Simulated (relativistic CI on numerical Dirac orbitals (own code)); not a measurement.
## Lr LVI: sensitivity of the levels to the model

Base calculation: Dirac-Coulomb-Breit CI, KLI orbitals optimised for each configuration, model QED (radiative potential, 1s self-energy scaled to tabulated hydrogen-like ionisation energies), unscaled Slater integrals.

CI space (outside the closed core [Ar] 3d10): 4s2.4p6.4d10.4f2, 4s2.4p6.4d9.4f3, 4s2.4p5.4d10.4f3, 4s2.4p6.4d10.4f.5s, 4s2.4p6.4d10.4f.5p, 4s.4p6.4d10.4f3, 4s2.4p6.4d10.5s2, 4s2.4p6.4d9.4f2.5s, 4s2.4p6.4d10.5s.5p, 4s2.4p6.4d10.4f.5d, 4s2.4p6.4d9.4f2.5p, 4s2.4p6.4d10.4f.5f, 4s2.4p6.4d10.4f.5g, 4s2.4p6.4d10.5p.5d, 4s2.4p6.4d10.4f.6s, 4s2.4p5.4d10.4f2.5s, 4s2.4p6.4d10.4f.6p, 4s2.4p6.4d10.4f.6f, 4s.4p6.4d10.4f2.5s, 4s2.4p6.4d10.4f.7p, 4s2.4p6.4d10.4f.7f, 4s2.4p6.4d10.5p2, 4s2.4p6.4d9.5s.5p2, 4s2.4p6.4d10.5s.5d, 4s2.4p6.4d9.5s2.5d, 4p6.4d10.4f4, 4p6.4d9.4f5, 4p5.4d10.4f5, 4p6.4d9.4f4.5s, 4s2.4p6.4d10.5d2, 4s2.4p6.4d9.5s.5d2. Double excitations out of closed p, d and f shells are left out; levels of such configurations are missing from the list, as are those of other unlisted configurations, and high levels can miss mixing partners. These lack a partner that the ground configuration has and come out too high: 4s2.4p6.4d9.4f2.5p, 4s2.4p5.4d10.4f2.5s.

Variants: (1) P86 correlation estimate; (2) configuration mixing switched off; (3) only the first 3 configurations. Shifts of the energy above 4s2.4p6.4d10.4f2 3H_4, in cm⁻¹, for the lowest level and the first level of each name with at least 55 % of one term (blank where a level changes its place among those of its configuration and J or its character, or is not in the variant):

```tsv
Level	Base	Δ(1)	Δ(2)	Δ(3)
4s2.4p6.4d10.4f2 3H_4	0	0	0	0
4s2.4p6.4d10.4f2 3F_2	46230	+1	+1967	+97
4s2.4p6.4d10.4f2 3P_0	168902	+3	+3771	+665
4s2.4p6.4d10.4f2 3H_5	225791	0	-35	-87
4s2.4p6.4d10.4f2 3F_3	252620	0	+1143	-45
4s2.4p6.4d10.4f2 1I_6	307140	+1	+1437	+6
4s2.4p6.4d10.4f2 3P_1	346628	+2	+4058	+146
4s2.4p6.4d10.4f2 3H_6	482036	0	+623	-100
4s2.4p6.4d10.4f2 3F_4	486595	0	+501	-79
4s2.4p6.4d10.4f2 1S_0	681322	+2	+2734	+988
4s2.4p6.4d9.4f3 5G°_2	2809603	+1549	-1881	-100
```

At this charge energies of transitions that change n are usually good to better than 1 %, and those within a shell (Δn = 0) to a few per cent.

Ionisation energy from the two ground configurations alone: base 3219.78 eV; P86 correlation estimate 3222.02 eV. The NIST ASD value (theoretical) is 3150 eV. The gap of more than 2 % comes from missing correlation, or from a tabulated value that is itself an estimate.

LS names give the leading component of a level, which can be under half, so a name can repeat, a term be missing and a line seem to break the LS rules.

Cost: 4 timed runs behind this took 0.77 to 9.9 s of wall time each, on one thread of Arm Neoverse V1. The hosts were shared, so the times are rough.
